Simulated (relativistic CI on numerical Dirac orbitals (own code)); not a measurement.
Calculated levels, Lr⁴⁶⁺

Computed by Dirac-Coulomb-Breit CI, orbitals from a KLI potential per configuration, model QED (radiative potential, 1s self-energy scaled to tabulated hydrogen-like ionisation energies), unscaled Slater integrals (own radial code, finite nucleus).

CI space (outside the closed core [Ar] 3d10): 4s²4p⁶4d¹⁰4f¹¹, 4s²4p⁶4d⁹4f¹², 4s²4p⁶4d¹⁰4f¹⁰5s, 4s²4p⁶4d⁸4f¹³, 4s²4p⁶4d¹⁰4f⁹5s², 4s²4p⁶4d¹⁰4f¹⁰5p, 4s²4p⁵4d¹⁰4f¹², 4s²4p⁶4d¹⁰4f⁹5s5p, 4s²4p⁶4d¹⁰4f¹⁰5d, 4s²4p⁶4d⁹4f¹¹5s, 4s²4p⁶4d¹⁰4f⁹5p², 4s²4p⁴4d¹⁰4f¹³, 4s²4p⁶4d⁹4f¹⁰5s², 4s4p⁶4d¹⁰4f¹², 4s²4p⁵4d⁹4f¹³, 4s²4p⁶4d¹⁰4f¹⁰6s, 4p⁶4d¹⁰4f¹³, 4s4p⁶4d⁹4f¹³, 4s4p⁵4d¹⁰4f¹³, 4s4p⁶4d¹⁰4f¹¹5s, 4p⁶4d¹⁰4f¹²5s, 4p⁶4d¹⁰4f¹²5p. Levels of other configurations are missing.

The lowest level is 4s²4p⁶4d¹⁰4f¹¹ ⁴I°15/2, with 78 % of that term; Hund's rules for 4s²4p⁶4d¹⁰4f¹¹ give ⁴I° with J = 15/2, in agreement.

```csv
No.,Configuration,Term,J,E (10³ cm⁻¹),%,Lifetime (s),jj configuration (%)
1,4s²4p⁶4d¹⁰4f¹¹,⁴I°,15/2,0.0,78,,4f7/2^5 (96)
2,4s²4p⁶4d¹⁰4f¹¹,²G°,9/2,41.7,46,,4f7/2^5 (99)
3,4s²4p⁶4d¹⁰4f¹¹,²H°,11/2,59.3,51,7.25e-01,4f7/2^5 (96)
4,4s²4p⁶4d¹⁰4f¹¹,²P°,3/2,68.5,39,,4f7/2^5 (99)
5,4s²4p⁶4d¹⁰4f¹¹,²D°,5/2,121.2,59,1.49e-02,4f7/2^5 (95)
6,4s²4p⁶4d¹⁰4f¹¹,²F°,7/2,149.9,48,2.68e-02,4f7/2^5 (94)
7,4s²4p⁶4d¹⁰4f¹¹,⁴I°,13/2,179.9,93,5.33e-06,4f5/2^5 4f7/2^6 (99)
8,4s²4p⁶4d¹⁰4f¹¹,²H°,9/2,219.4,39,8.19e-06,4f5/2^5 4f7/2^6 (99)
9,4s²4p⁶4d¹⁰4f¹¹,⁴G°,11/2,230.7,41,1.65e-05,4f5/2^5 4f7/2^6 (96)
10,4s²4p⁶4d¹⁰4f¹¹,⁴F°,7/2,234.4,62,7.02e-06,4f5/2^5 4f7/2^6 (99)
11,4s²4p⁶4d¹⁰4f¹¹,⁴S°,3/2,240.9,49,8.74e-06,4f5/2^5 4f7/2^6 (99)
12,4s²4p⁶4d¹⁰4f¹¹,²K°,15/2,242.6,58,1.12e-05,4f5/2^5 4f7/2^6 (95)
13,4s²4p⁶4d¹⁰4f¹¹,⁴G°,9/2,260.6,70,7.17e-06,4f5/2^5 4f7/2^6 (98)
14,4s²4p⁶4d¹⁰4f¹¹,²D°,5/2,267.7,51,1.66e-05,4f5/2^5 4f7/2^6 (96)
15,4s²4p⁶4d¹⁰4f¹¹,²P°,1/2,279.4,79,1.23e-05,4f5/2^5 4f7/2^6 (99)
16,4s²4p⁶4d¹⁰4f¹¹,²I°,13/2,286.9,66,6.23e-05,4f5/2^5 4f7/2^6 (98)
17,4s²4p⁶4d¹⁰4f¹¹,²I°,11/2,294.8,47,1.85e-05,4f5/2^5 4f7/2^6 (98)
18,4s²4p⁶4d¹⁰4f¹¹,⁴D°,3/2,302.2,42,7.62e-06,4f5/2^5 4f7/2^6 (97)
19,4s²4p⁶4d¹⁰4f¹¹,²L°,17/2,303.0,100,1.81e-04,4f5/2^5 4f7/2^6 (100)
20,4s²4p⁶4d¹⁰4f¹¹,⁴D°,7/2,306.9,66,1.28e-05,4f5/2^5 4f7/2^6 (94)
21,4s²4p⁶4d¹⁰4f¹¹,⁴G°,5/2,307.3,35,8.46e-06,4f5/2^5 4f7/2^6 (98)
22,4s²4p⁶4d¹⁰4f¹¹,²H°,9/2,347.4,62,3.64e-05,4f5/2^5 4f7/2^6 (94)
23,4s²4p⁶4d¹⁰4f¹¹,⁴I°,11/2,382.9,66,3.09e-06,4f5/2^4 4f7/2^7 (97)
24,4s²4p⁶4d¹⁰4f¹¹,²G°,7/2,391.4,79,2.10e-05,4f5/2^5 4f7/2^6 (85)
25,4s²4p⁶4d¹⁰4f¹¹,⁴I°,9/2,409.1,41,4.45e-06,4f5/2^4 4f7/2^7 (96)
26,4s²4p⁶4d¹⁰4f¹¹,⁴F°,5/2,441.6,48,3.99e-06,4f5/2^4 4f7/2^7 (98)
27,4s²4p⁶4d¹⁰4f¹¹,⁴F°,3/2,444.8,31,4.10e-06,4f5/2^4 4f7/2^7 (97)
28,4s²4p⁶4d¹⁰4f¹¹,²G°,7/2,449.5,51,6.03e-06,4f5/2^4 4f7/2^7 (90)
29,4s²4p⁶4d¹⁰4f¹¹,²K°,13/2,451.4,61,6.66e-06,4f5/2^4 4f7/2^7 (97)
30,4s²4p⁶4d¹⁰4f¹¹,²F°,5/2,475.9,74,9.70e-06,4f5/2^5 4f7/2^6 (76)
31,4s²4p⁶4d¹⁰4f¹¹,²L°,15/2,481.9,77,6.59e-06,4f5/2^4 4f7/2^7 (98)
32,4s²4p⁶4d¹⁰4f¹¹,²D°,3/2,488.7,40,5.35e-06,4f5/2^4 4f7/2^7 (97)
33,4s²4p⁶4d¹⁰4f¹¹,²F°,7/2,490.6,49,2.98e-06,4f5/2^4 4f7/2^7 (95)
34,4s²4p⁶4d¹⁰4f¹¹,⁴D°,1/2,495.4,79,4.96e-06,4f5/2^4 4f7/2^7 (99)
35,4s²4p⁶4d¹⁰4f¹¹,²D°,5/2,496.8,33,4.76e-06,4f5/2^4 4f7/2^7 (80)
36,4s²4p⁶4d¹⁰4f¹¹,²H°,11/2,501.3,49,6.47e-06,4f5/2^4 4f7/2^7 (99)
37,4s²4p⁶4d¹⁰4f¹¹,²G°,9/2,548.8,66,5.79e-06,4f5/2^4 4f7/2^7 (86)
38,4s²4p⁶4d¹⁰4f¹¹,²H°,9/2,603.9,46,2.80e-06,4f5/2^3 4f7/2^8 (90)
39,4s²4p⁶4d¹⁰4f¹¹,²F°,7/2,665.8,82,4.34e-06,4f5/2^4 4f7/2^7 (96)
40,4s²4p⁶4d¹⁰4f¹¹,²D°,3/2,669.2,55,2.59e-06,4f5/2^3 4f7/2^8 (97)
41,4s²4p⁶4d¹⁰4f¹¹,²F°,5/2,723.0,61,2.08e-06,4f5/2^3 4f7/2^8 (96)
42,4s²4p⁶4d¹⁰4f¹⁰5s,⁶I,17/2,2922.3,55,2.78e-06,4f7/2^4 5s (95)
43,4s²4p⁶4d¹⁰4f¹⁰5s,⁴I,15/2,2945.7,39,9.99e-07,4f7/2^4 5s (97)
44,4s²4p⁶4d¹⁰4f¹⁰5s,⁴G,11/2,2987.4,48,6.98e-07,4f7/2^4 5s (97)
45,4s²4p⁶4d¹⁰4f¹⁰5s,²D,5/2,3001.1,27,3.09e-07,4f7/2^4 5s (98)
```

Energies count from the lowest computed level; ° marks odd parity; lifetimes are radiative, by E1, M1, E2, M2 decay to levels of this space only; some are left blank where a channel outside the calculation adds to the decay or the decay crosses a small, uncertain gap. Filled j subshells are mostly left out of the jj labels.

The mean weight of the leading LS term, summed over parents, in these 45 levels is 56 %, and that of the leading jj configuration (from the same eigenvectors) 95 %, so jj coupling describes them better and the LS labels are nominal.

At this charge energies of transitions that change n are usually good to better than 1 %, and those within a shell (Δn = 0) to a few per cent.

LS names give the leading component of a level, which can be under half, so a name can repeat, a term be missing and a line seem to break the LS rules.

Timing: the calculation behind this took 11 s (wall time) on one thread (processor not recorded).
